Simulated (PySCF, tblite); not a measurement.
Isomers of C5H10ClOSi (doublet state), one GFN2-xTB conformer each. Single-point energies are computed at B3LYP/pcH-1 (PySCF, gas phase, no added dispersion term), electronic only. GFN2-xTB treats the open shell by occupation alone, and not every SCF solution was tested for stability.

```csv
SMILES,GFN2-xTB relative energy (kcal/mol)
[CH2][C@@H](O[SiH3])[C@H](Cl)C=C,14.5
C=C[C@@H](Cl)[C@@H](C)O[SiH2],0.0
C=[C][C@@H](Cl)[C@@H](C)O[SiH3],11.4
[CH2][C@@H]1[C@@H](O)[C@@]1(Cl)C[SiH3],39.8
```

Conformers: `[CH2:1][C@@H:2]([O:3][SiH3:4])[C@H:5]([Cl:6])[CH:7]=[CH2:8]` (doublet state) with H–C1–C2–O3 -14° and 169°, C1–C2–O3–Si4 -158°, C1–C2–C5–Cl6 62°, C2–C5–C7–C8 -116°; `[CH2:1]=[CH:2][C@@H:3]([Cl:4])[C@@H:5]([CH3:6])[O:7][SiH2:8]` (doublet state) with C1–C2–C3–Cl4 113°, C2–C3–C5–C6 53°, C3–C5–O7–Si8 44°, C5–O7–Si8–H -74° and 163°; `[CH2:1]=[C:2][C@@H:3]([Cl:4])[C@@H:5]([CH3:6])[O:7][SiH3:8]` (doublet state) with C1–C2–C3–Cl4 -4°, C2–C3–C5–C6 -47°, C3–C5–O7–Si8 85°; `[CH2:1][C@@H:2]1[C@@H:3]([OH:4])[C@@:5]1([Cl:6])[CH2:7][SiH3:8]` (doublet state) with H–C1–C2–C3 34° and -151°, C2–C3–O4–H -81°, C3–C5–C7–Si8 -81°.

**Question.** What does B3LYP/pcH-1 give for the same structures?

**Answer.** 
| SMILES | B3LYP/pcH-1 E (Eh) | B3LYP/pcH-1 (kcal/mol) | GFN2-xTB (kcal/mol) | point group |
| --- | --- | --- | --- | --- |
| C=C[C@@H](Cl)[C@@H](C)O[SiH2] | -1021.45315 | 0.0 | 0.0 | C1 |
| [CH2][C@@H](O[SiH3])[C@H](Cl)C=C | -1021.43327 | 12.5 | 14.5 | C1 |
| C=[C][C@@H](Cl)[C@@H](C)O[SiH3] | -1021.42884 | 15.2 | 11.4 | C1 |
| [CH2][C@@H]1[C@@H](O)[C@@]1(Cl)C[SiH3] | -1021.39972 | 33.5 | 39.8 | C1 |

Both levels put the same isomer lowest; measured from each level's own lowest isomer, the values differ by up to 6.3 kcal/mol ([CH2][C@@H]1[C@@H](O)[C@@]1(Cl)C[SiH3]: 39.8 against 33.5). As drawn, the lowest has an Si–O bond, which the highest lacks; the highest has a three-membered ring, an O–H bond and an Si–C bond, which the lowest lacks. Neighbours under 5.0 kcal/mol apart ([CH2][C@@H](O[SiH3])[C@H](Cl)C=C and C=[C][C@@H](Cl)[C@@H](C)O[SiH3]) can change places with a better method, another conformer or zero-point energy.

**Question.** What happens when harmonic zero-point energies from GFN2-xTB frequencies are added?

**Answer.** 
| SMILES | ZPE (kcal/mol) | electronic (kcal/mol) | with ZPE (kcal/mol) |
| --- | --- | --- | --- |
| C=C[C@@H](Cl)[C@@H](C)O[SiH2] | 84.6 | 0.0 | 0.0 |
| [CH2][C@@H](O[SiH3])[C@H](Cl)C=C | 80.4 | 12.5 | 8.2 |
| C=[C][C@@H](Cl)[C@@H](C)O[SiH3] | 80.7 | 15.2 | 11.3 |
| [CH2][C@@H]1[C@@H](O)[C@@]1(Cl)C[SiH3] | 80.8 | 33.5 | 29.7 |

The zero-point energies span 4.2 kcal/mol. The order is unchanged.

Wall-clock times with 18 atoms in the input: PySCF (4 runs), 1.8 to 2.2 min each. They ran on one thread of Arm Neoverse V1 or Arm Neoverse V2. The hosts were shared with other jobs, which can slow a run.
